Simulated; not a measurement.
Input file:

```yaml
crystal:
  periodic: [false, false, false]
  atoms:
    - { symbol: Sn, position_ang: [0.0, 0.0, 0.0] }
    - { symbol: H, position_ang: [0.923, 0.0, 1.7063] }
    - { symbol: Cl, position_ang: [2.5085, 0.0, 0.7209] }
    - { symbol: H, position_ang: [-0.8195, 1.4198, -0.5794] }
    - { symbol: H, position_ang: [-0.8195, -1.4198, -0.5794] }
basis:
  gaussian: { orbitals: def2-SVP }
hamiltonian:
  xc: r2scanh
  dispersion: d4
relax:
  f_tol: 0.15
  max_steps: 25
  restrain:
    - { distance: [1, 2], at: 2.57, k: 30.0 }
    - { distance: [0, 1], at: 1.74, k: 30.0 }
    - { distance: [0, 2], at: 2.41, k: 30.0 }
```

Launched with:

```bash
$ dft run input.yaml --threads 1 --pin off --max-ram 2048MiB --backend cpu --events-out ev --progress --plain --runs-dir out
```

Hardware: 1 thread of Arm Neoverse V2, on a shared host.

Q: Roughly how long does this run take, and how much memory?

A: 20 s, with a peak of 0.13 GiB, for 5 ionic steps.
